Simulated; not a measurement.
Bk41+, configuration [Kr] 4d10 4f10. Method: scalar-relativistic Kohn-Sham, PBEsol, spin-polarised, spherical densities, finite nucleus; open shells are filled with parallel spins first (spin-orbit coupling, left out, can overturn this in heavy ions); Fermi nuclear charge, rms radius 5.82 fm (estimated from 0.836 A^(1/3) + 0.57 fm); computed with a radial shooting solver on a logarithmic mesh with Libxc functionals. Some entries of the table are withheld. Estimate them.

orbital  occ.  eigenvalue (hartree)  r(max) (bohr)  <r> (bohr)
1s down     1             -4909.788       0.007363     0.01260
1s up       1             -4909.787       0.007363     0.01260
2s up       1             -983.7566        0.04445     0.05284
2s down     1             -983.7459        0.04444     0.05284
2p up       3             -812.4679        0.03857     0.04998
2p down     3             -812.4578        0.03857     0.04998
3s up       1             -294.3773         0.1261      0.1362
3s down     1             -294.1554         0.1261      0.1361
3p up       3             -247.3007         0.1301      0.1414
3p down     3             -247.0615         0.1300      0.1414
3d up       5             -209.8640         0.1065      0.1289
3d down     5             -209.6759         0.1065      0.1288
4s up       1             -115.7222         0.2767      0.2870
4s down     1             -115.4054         0.2767      0.2872
4p up       3             -99.80018         0.2965      0.3080
4p down     3             -99.50869         0.2966      0.3083
4d up       5             -85.27242            (1)      0.3131
4d down     5             -84.98365            (2)      0.3135
4f up       7                   (3)         0.2490      0.2951
4f down     3                   (4)         0.2493      0.2956

Answer. 
(1) 4d up r(max) (bohr): 0.2961
(2) 4d down r(max) (bohr): 0.2963
(3) 4f up eigenvalue (hartree): -70.94579
(4) 4f down eigenvalue (hartree): -70.60778

Cost: the calculation behind this took 0.24 s on one thread (processor not recorded).
